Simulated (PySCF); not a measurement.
## Spin-rotation constants: `s1ccc(=O)c(CCF)c1`, C7H7FOS

Molfile (atoms numbered from 1):
```
C7H7FOS
     RDKit          3D

 17 17  0  0  0  0  0  0  0  0999 V2000
   -0.4539   -1.7913    1.0924 O   0  0  0  0  0  0  0  0  0  0  0  0
   -0.8427   -0.8353    0.4316 C   0  0  0  0  0  0  0  0  0  0  0  0
   -2.2274   -0.3871    0.4849 C   0  0  0  0  0  0  0  0  0  0  0  0
   -2.7418    0.6573   -0.1777 C   0  0  0  0  0  0  0  0  0  0  0  0
   -1.8601    1.6849   -1.2419 S   0  0  0  0  0  0  0  0  0  0  0  0
   -0.2867    0.9846   -1.1674 C   0  0  0  0  0  0  0  0  0  0  0  0
    0.0704   -0.0899   -0.4461 C   0  0  0  0  0  0  0  0  0  0  0  0
    1.4971   -0.5660   -0.4462 C   0  0  0  0  0  0  0  0  0  0  0  0
    2.2402    0.0041    0.7589 C   0  0  0  0  0  0  0  0  0  0  0  0
    2.3410    1.3720    0.6496 F   0  0  0  0  0  0  0  0  0  0  0  0
   -2.8689   -0.9688    1.1330 H   0  0  0  0  0  0  0  0  0  0  0  0
   -3.7797    0.9398   -0.0889 H   0  0  0  0  0  0  0  0  0  0  0  0
    0.4279    1.5151   -1.7791 H   0  0  0  0  0  0  0  0  0  0  0  0
    1.5035   -1.6526   -0.3525 H   0  0  0  0  0  0  0  0  0  0  0  0
    2.0075   -0.2672   -1.3624 H   0  0  0  0  0  0  0  0  0  0  0  0
    3.2623   -0.3820    0.8133 H   0  0  0  0  0  0  0  0  0  0  0  0
    1.7042   -0.2056    1.6886 H   0  0  0  0  0  0  0  0  0  0  0  0
  1  2  2  0
  2  3  1  0
  3  4  2  0
  4  5  1  0
  5  6  1  0
  6  7  2  0
  7  8  1  0
  8  9  1  0
  9 10  1  0
  7  2  1  0
  3 11  1  0
  4 12  1  0
  6 13  1  0
  8 14  1  0
  8 15  1  0
  9 16  1  0
  9 17  1  0
M  END
```

The calculation used PySCF, GIAO B3LYP/pcSseg-1 magnetisability, rotational g tensor and spin-rotation constants, non-relativistic, gas phase. Geometry: GFN2-xTB.

(1) Give the nuclear spin-rotation constants along the inertial axes (H = +C I·J) beside the isotropic shieldings.

Answers

(1) Rotational constants 1.7529, 0.8873, 0.6580 GHz. A star marks the isotopologue with that one atom substituted, in its own axes.
| atom | isotope | Caa (kHz) | Cbb (kHz) | Ccc (kHz) | mean (kHz) | σ (ppm) |
| --- | --- | --- | --- | --- | --- | --- |
| F10 | 19F | 0.593 | 0.428 | 0.165 | 0.395 | 410.1 |
| H11 | 1H | -0.132 | 0.054 | -0.058 | -0.045 | 24.7 |
| H12 | 1H | 0.151 | -0.093 | -0.056 | 0.001 | 24.3 |
| H13 | 1H | -0.127 | 0.051 | -0.059 | -0.045 | 24.4 |
| H14 | 1H | -0.141 | -0.008 | -0.049 | -0.066 | 28.4 |
| H15 | 1H | -0.177 | -0.030 | -0.033 | -0.080 | 29.6 |
| H16 | 1H | 0.119 | -0.103 | -0.058 | -0.014 | 27.0 |
| H17 | 1H | -0.134 | -0.043 | -0.009 | -0.062 | 27.2 |
| O1 | 17O* | -1.146 | -0.682 | -0.067 | -0.632 | -224.2 |
| C2 | 13C* | 0.837 | 0.408 | 0.164 | 0.470 | 1.3 |
| C3 | 13C* | 0.672 | 0.368 | 0.131 | 0.391 | 43.2 |
| C4 | 13C* | 0.821 | 0.314 | 0.131 | 0.422 | 37.2 |
| S5 | 33S* | 0.622 | 0.347 | 0.155 | 0.374 | 346.9 |
| C6 | 13C* | 0.677 | 0.370 | 0.138 | 0.395 | 39.9 |
| C7 | 13C* | 0.790 | 0.363 | 0.123 | 0.425 | 33.5 |
| C8 | 13C* | 0.323 | 0.165 | 0.118 | 0.202 | 141.4 |
| C9 | 13C* | 0.513 | 0.172 | 0.176 | 0.287 | 95.4 |

For the geometry as given, no vibrational averaging.

The PySCF run behind this (17 atoms in its input) needed 83 s of wall time on one thread of Arm Neoverse N1, with a peak memory of 1 GiB. The host was shared with other jobs.
